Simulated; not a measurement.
Results of a calculation; reference values are marked as such.
All-electron atom: the radium ion Ra14+ in [Xe] 4f14 5d6. Level of theory: Dirac Kohn-Sham, exchange-only PBE, spin-unpolarised, spherical densities, finite nucleus; open shells fill j = l - 1/2 first; Fermi nuclear charge, rms radius 5.7211 fm (a radial shooting solver on a logarithmic mesh with Libxc functionals).

Unscreened Slater integrals over Kohn-Sham orbitals (cm^-1). Large and small components are both included.

integral,value
"F0(5d5/2,5d5/2)",214500
"F2(5d5/2,5d5/2)",114880
"F4(5d5/2,5d5/2)",78867
"F0(5d5/2,5d3/2)",216960
"F2(5d5/2,5d3/2)",116040
"G2(5d5/2,5d3/2)",115760
"G4(5d5/2,5d3/2)",79477
"F0(5d5/2,5p3/2)",226500
"F2(5d5/2,5p3/2)",120180
"G1(5d5/2,5p3/2)",150930
"G3(5d5/2,5p3/2)",95819
"F0(5d5/2,5p1/2)",234240
"G3(5d5/2,5p1/2)",89504
"F0(5d3/2,5d3/2)",219540
"F2(5d3/2,5d3/2)",117450
"F0(5d3/2,5p3/2)",229560
"F2(5d3/2,5p3/2)",122440
"G1(5d3/2,5p3/2)",154960
"G3(5d3/2,5p3/2)",98443
"F0(5d3/2,5p1/2)",237780
"G1(5d3/2,5p1/2)",148140
"F0(5p3/2,5p3/2)",241520
"F2(5p3/2,5p3/2)",130920
"F0(5p3/2,5p1/2)",251600
"G2(5p3/2,5p1/2)",130510
"F0(5p1/2,5p1/2)",263840

The calculation behind this took 0.14 s of wall time on one thread (processor not recorded).
